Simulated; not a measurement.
`FC(F)[SiH2][SiH3]` + `C=CBBr` → `C=CB[SiH2][SiH3]` + `FC(F)Br`  (formal exchange of groups at the Si–C bond)

Calculated with an electronic-structure code (gas phase, PBE0-D4/def2-TZVP geometries, no zero-point term in ΔE). CCSD(T)/CBS adds triple-zeta CCSD(T) − MP2 to the extrapolated MP2 energy (def2 sets, frozen cores). DFT in def2-TZVPP. B3LYP here is the variant with VWN-RPA as its local correlation; programs differ in this. For Br outer-core shells are correlated without core-valence functions, which leaves a few kJ/mol of doubt a bond. Scalar relativity is left out up to krypton. One conformer a species, not always the lowest.

```csv
level,ΔE (kJ/mol),difference from CCSD(T)/CBS
PBE-D4,113.2,-17.7
r2SCAN-D4,120.7,-10.2
PBE0-D4,119.0,-11.9
ωB97M-V,130.1,-0.8
PBE,114.1,-16.8
B3LYP,126.5,-4.4
CCSD(T)/def2-TZVPP,127.7,-3.2
HF/def2-QZVPP,140.2,9.3
MP2/def2-QZVPP,134.7,3.8
MP2/CBS(def2),136.1,5.2
CCSD(T)/CBS,130.9,0
```

Largest T1 diagnostic among the species: 0.013.

From PBE to PBE0 (25 % exact exchange), in def2-TZVPP and without D4, ΔE moves by +5.8 kJ/mol. In def2-TZVPP, CCSD(T) changes the Hartree–Fock value by −12.8 kJ/mol (the triples alone add −2.7 kJ/mol) and MP2 changes it by −7.5 kJ/mol.

CCSD(T)/CBS has its own doubt, a few kJ/mol and more with outer-core shells, so smaller differences from it don't rank the levels.

Wall-clock times of runs on species here (5 to 14 atoms): PBE-D4/def2-TZVPP single point (4 runs), 1.1 to 3.7 s each; B97M-V/def2-TZVPP single point (2 runs), 4 to 9 s each; PBE0-D4/def2-TZVP relaxation (4 runs), 12 to 41 s each; CCSD(T)/def2-TZVPP single point (4 runs), 12 s to 16 min each. They ran on 2 to 4 threads of Arm Neoverse V1 or Intel Xeon Platinum 8259CL. The hosts were shared with other jobs. The program was a development build.
